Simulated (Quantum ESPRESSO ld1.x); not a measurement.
Question: The uranium ion U12+, configuration [Hg] (the NIST ground configuration). Calculated with ld1.x of Quantum ESPRESSO 7.5: scalar-relativistic Kohn-Sham, LDA (Slater exchange, Perdew-Zunger correlation), spin-polarised, spherical densities, point nucleus. Some entries of the table are withheld. Estimate them.

orbital  occ.  eigenvalue (eV)  r(max) (bohr)
1s          2              (1)         0.0081
2s          2              (2)          0.048
2p          6         -18204.4          0.041
3s          2         -5663.00          0.136
3p          6         -4643.13          0.140
3d         10         -3760.23          0.114
4s          2         -1579.02          0.305
4p          6         -1245.76          0.326
4d         10         -911.362          0.328
4f         14         -556.900          0.284
5s          2         -490.370            (3)
5p          6              (4)          0.702
5d         10         -274.569          0.785
6s          2              (5)           1.26
6p          0              (6)           1.43
7s          0         -114.681           2.26

Answer: 
(1) 1s eigenvalue (eV): -116211
(2) 2s eigenvalue (eV): -21880.8
(3) 5s r(max) (bohr): 0.633
(4) 5p eigenvalue (eV): -385.626
(5) 6s eigenvalue (eV): -206.525
(6) 6p eigenvalue (eV): -172.429

Timing: the calculation behind this took 0.97 s on one thread (processor not recorded).
